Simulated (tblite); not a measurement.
Species: C₃H₁₀N₂O₂Si₂.
SMILES with atom numbers: `[CH2:1]=[N:2][SiH2:3][Si@H:4]([O:5][CH3:6])[C:7]([NH2:8])=[O:9]` (hydrogens: H10, H11 on C1; H12, H13 on Si3; H14 on Si4; H15, H16, H17 on C6; H18, H19 on N8)

Computed with GFN2-xTB (tblite), gas phase: L-BFGS steps from a force-field or distance-geometry start until the largest atomic force falls under 0.01 eV/Å.

Step 52: E = -788.2834 eV
```
atom  x, y, z in Å  |  force x, y, z in eV/Å
C1      3.1673   -1.5031    0.9977   -0.031   0.075  -0.006
N2      2.2134   -0.9887    0.3729    0.093  -0.049   0.024
Si3     1.6016    0.6295    0.3012   -0.011  -0.024   0.008
Si4    -0.6874    0.5460    0.6283    0.039  -0.113  -0.001
O5     -1.4742   -0.5436   -0.3094    0.006  -0.074   0.024
C6     -1.3490   -1.9382   -0.3171    0.043   0.025  -0.012
C7     -1.3705    2.1593   -0.1359    0.048   0.027   0.071
N8     -2.2729    2.0156   -1.1233   -0.002   0.001  -0.007
O9     -0.9558    3.2471    0.2284   -0.042  -0.053  -0.023
H10     3.8156   -0.9533    1.6881   -0.035  -0.058   0.002
H11     3.4072   -2.5578    0.8680   -0.086   0.061  -0.018
H12     2.2927    1.5760    1.1938   -0.031  -0.005  -0.050
H13     1.9527    0.9606   -1.0914    0.000  -0.017   0.050
H14    -1.1906    0.3793    2.0066    0.056   0.069  -0.015
H15    -1.8531   -2.3147   -1.2107    0.021   0.002   0.080
H16    -0.2962   -2.2273   -0.3441   -0.013   0.005   0.012
H17    -1.8127   -2.3726    0.5746    0.033   0.061  -0.079
H18    -2.5653    1.0899   -1.3723   -0.055  -0.041  -0.071
H19    -2.6326    2.8054   -1.6332   -0.033   0.108   0.010
```

Step 53: E = -788.2866 eV
```
atom  x, y, z in Å  |  force x, y, z in eV/Å
C1      3.1703   -1.5035    0.9987   -0.014   0.041   0.007
N2      2.2218   -0.9930    0.3632    0.075  -0.042   0.030
Si3     1.6008    0.6210    0.2943   -0.023  -0.001   0.010
Si4    -0.6887    0.5433    0.6191    0.023  -0.080   0.026
O5     -1.4775   -0.5459   -0.3168    0.015  -0.057   0.039
C6     -1.3454   -1.9397   -0.3151    0.053   0.040   0.004
C7     -1.3731    2.1604   -0.1358    0.070   0.040   0.049
N8     -2.2734    2.0234   -1.1266   -0.007   0.010   0.001
O9     -0.9577    3.2452    0.2375   -0.072  -0.084  -0.036
H10     3.8082   -0.9587    1.7014   -0.038  -0.011   0.009
H11     3.4178   -2.5551    0.8692   -0.084   0.013  -0.038
H12     2.2842    1.5638    1.1973   -0.028  -0.001  -0.067
H13     1.9481    0.9528   -1.0990    0.009  -0.007   0.057
H14    -1.1922    0.3918    2.0010    0.065   0.048  -0.041
H15    -1.8469   -2.3230   -1.2068    0.017  -0.018   0.094
H16    -0.2914   -2.2233   -0.3367    0.006   0.000  -0.014
H17    -1.8024   -2.3674    0.5828   -0.003   0.040  -0.090
H18    -2.5673    1.1000   -1.3834   -0.049  -0.036  -0.055
H19    -2.6449    2.8173   -1.6221   -0.017   0.104   0.014
```

Q: Estimate the geometry and energy of step 54. (The exact step hangs on the optimiser's Hessian estimate; all steps are aligned on step 53, rigid shifts and turns removed.)

A: E = -788.2892 eV, largest force 0.090 eV/Å
```
atom  x, y, z in Å  |  force x, y, z in eV/Å
C1      3.1726   -1.5035    0.9996   -0.002   0.000   0.023
N2      2.2300   -0.9975    0.3527    0.056  -0.014   0.045
Si3     1.5998    0.6130    0.2877   -0.022   0.001   0.012
Si4    -0.6891    0.5389    0.6126    0.006  -0.006   0.029
O5     -1.4805   -0.5474   -0.3225    0.020  -0.022   0.037
C6     -1.3409   -1.9390   -0.3134    0.047   0.028   0.011
C7     -1.3755    2.1591   -0.1350    0.053   0.004  -0.006
N8     -2.2746    2.0287   -1.1290   -0.022   0.002  -0.004
O9     -0.9618    3.2418    0.2448   -0.063  -0.052  -0.016
H10     3.7992   -0.9637    1.7159   -0.052   0.020  -0.002
H11     3.4256   -2.5529    0.8690   -0.067  -0.023  -0.047
H12     2.2776    1.5527    1.1972   -0.022   0.010  -0.067
H13     1.9465    0.9458   -1.1045    0.013   0.005   0.046
H14    -1.1940    0.4051    1.9959    0.069   0.019  -0.042
H15    -1.8405   -2.3299   -1.2020    0.009  -0.034   0.083
H16    -0.2864   -2.2174   -0.3305    0.040  -0.011  -0.035
H17    -1.7931   -2.3601    0.5882   -0.037   0.001  -0.065
H18    -2.5699    1.1069   -1.3937   -0.034   0.014  -0.035
H19    -2.6546    2.8288   -1.6107    0.007   0.058   0.033
```

The energy changes by -0.0026 eV. The first-order estimate −F·Δx gives -0.0038 eV and the mean of the old and new forces, exact on a quadratic surface, -0.0026 eV. The step makes an angle of 76° with the force vector and moves no atom by more than 0.019 Å.

What follows is the cost of the whole relaxation. On an Arm Neoverse N1 with one thread, shared host with 64 logical CPUs at a one-minute load of 58, this took 2.0 s of wall time.
